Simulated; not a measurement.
Pb I, 82 electrons, occupied as [Hg] 6d2 (not the ground configuration). Method: scalar-relativistic Kohn-Sham, LDA (Slater exchange, VWN5 correlation), spin-polarised, spherical densities, finite nucleus; open shells are filled with parallel spins first (spin-orbit coupling, left out, can overturn this in heavy ions); Fermi nuclear charge, rms radius 5.5012 fm; computed with a radial shooting solver on a logarithmic mesh with Libxc functionals.

Local quantities along the radius. ELF = 1/(1 + alpha^2) is the electron localisation function; alpha = (tau - tau_W)/tau_unif compares the Pauli kinetic energy density with that of the uniform gas (summed over spins); 4 pi r^2 rho is in e/bohr; s = |grad rho|/(2 (3 pi^2)^(1/3) rho^(4/3)) is the reduced gradient; r v_xc is r times the local exchange-correlation potential of spin up (hartree bohr). tau is taken from the large components.

| r (bohr) | ELF | alpha | 4 pi r^2 rho | s | r v_xc |
|---|---|---|---|---|---|
| 0.001648 | 0.999 | 0.02709 | 24.74 | 0.7307 | -0.1461 |
| 0.002306 | 0.999 | 0.03290 | 38.01 | 0.6596 | -0.1886 |
| 0.003201 | 0.998 | 0.04278 | 55.42 | 0.6210 | -0.2387 |
| 0.00448 | 0.996 | 0.06175 | 76.83 | 0.6101 | -0.2977 |
| 0.006219 | 0.990 | 0.1000 | 97.64 | 0.6271 | -0.3599 |
| 0.008702 | 0.965 | 0.1917 | 112.2 | 0.6714 | -0.4219 |
| 0.01208 | 0.849 | 0.4224 | 113.6 | 0.7241 | -0.4729 |
| 0.0169 | 0.515 | 0.9698 | 104.7 | 0.7019 | -0.5153 |
| 0.02347 | 0.334 | 1.413 | 103.4 | 0.4778 | -0.5732 |
| 0.03284 | 0.530 | 0.9425 | 126.9 | 0.2844 | -0.6872 |
| 0.04558 | 0.737 | 0.5976 | 153.9 | 0.3445 | -0.8183 |
| 0.06328 | 0.610 | 0.7998 | 143.3 | 0.4710 | -0.8931 |
| 0.08855 | 0.349 | 1.367 | 121.6 | 0.3388 | -0.9483 |
| 0.1229 | 0.611 | 0.7984 | 141.6 | 0.2218 | -1.115 |
| 0.172 | 0.656 | 0.7242 | 127.0 | 0.4338 | -1.207 |
| 0.2388 | 0.287 | 1.578 | 83.06 | 0.3417 | -1.176 |
| 0.3341 | 0.645 | 0.7411 | 96.63 | 0.1945 | -1.389 |
| 0.4638 | 0.644 | 0.7432 | 73.42 | 0.4675 | -1.424 |
| 0.6491 | 0.316 | 1.472 | 33.46 | 0.5120 | -1.244 |
| 0.901 | 0.601 | 0.8151 | 24.19 | 0.3837 | -1.262 |
| 1.261 | 0.601 | 0.8153 | 14.27 | 0.6179 | -1.207 |
| 1.75 | 0.402 | 1.219 | 5.727 | 0.8960 | -1.025 |
| 2.449 | 0.269 | 1.647 | 1.783 | 1.337 | -0.8213 |
| 3.4 | 0.067 | 3.741 | 0.5424 | 1.448 | -0.6859 |
| 4.72 | 0.117 | 2.746 | 0.3742 | 0.6842 | -0.7224 |
| 6.605 | 0.161 | 2.281 | 0.2974 | 1.056 | -0.7647 |
| 9.169 | 0.085 | 3.284 | 0.1230 | 2.163 | -0.6559 |
| 12.83 | 0.012 | 9.188 | 0.01878 | 5.630 | -0.4141 |
| 17.81 | 0.000 | 55.75 | 0.0009052 | 19.75 | -0.1809 |

On this mesh the ELF has minima near r = 0.023, 0.089, 0.24, 0.65, 3.4 bohr, which separate the shells, and maxima near 0.046 (0.74), 0.15 (0.71), 0.39 (0.72), 1.1 (0.66), 6.6 (0.16).

Self-consistent cycle (total energy in hartree, residual of the potential): 1: -20859.56181, 9e+00; 2: -20864.13456, 4e+00; 3: -20864.62495, 7e-01; 4: -20864.47610, 2e-01; 5: -20864.48122, 2e-02; 6: -20864.48557, 6e-03; 7: -20864.48563, 2e-03; 8: -20864.48564, 7e-05; 9: -20864.48564, 3e-04; 10: -20864.48564, 9e-06; 11: -20864.48564, 3e-06; 12: -20864.48564, 3e-08; 13: -20864.48564, 1e-08.

Time and hardware: the run behind this took 0.3 s of wall time on one thread (processor not recorded).
